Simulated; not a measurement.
The numbers below are computed, except where a source is named.
Charge is removed step by step from the 7s level of Ds, starting from [Rn] 5f14 6d9 7s1. Code: a radial shooting solver on a logarithmic mesh with Libxc functionals. Model: scalar-relativistic Kohn-Sham, PBEsol, spin-unpolarised, spherical densities, point nucleus.

removed (e)  E - E(0) (eV)  eigenvalue (eV)  E minus straight line (eV)
0                    0.000           -8.149                       0.000
0.1                  0.851           -8.888                      -0.344
0.2                  1.776           -9.635                      -0.613
0.3                  2.777          -10.391                      -0.808
0.4                  3.853          -11.155                      -0.926
0.5                  5.007          -11.927                      -0.968
0.6                  6.237          -12.706                      -0.932
0.7                  7.546          -13.492                      -0.818
0.8                  8.934          -14.285                      -0.625
0.9                 10.402          -15.085                      -0.353
1                   11.949          -15.891                       0.000

Removing the whole electron costs 11.949 eV by Delta-SCF, against 8.149 eV from minus the eigenvalue at the starting occupation. Slater's transition state (half an electron removed) gives 11.927 eV. Integrating minus the eigenvalue over the occupation (Janak's theorem) gives 11.958 eV. In this scalar-relativistic scheme the density is built from large components alone, so the theorem holds only approximately. The mean slope of the eigenvalue, de/dn, is 7.74 eV per electron.

Cost: 11 timed runs behind this needed 0.2 to 0.21 s of wall time each (median 0.21 s), on one thread (processor not recorded).
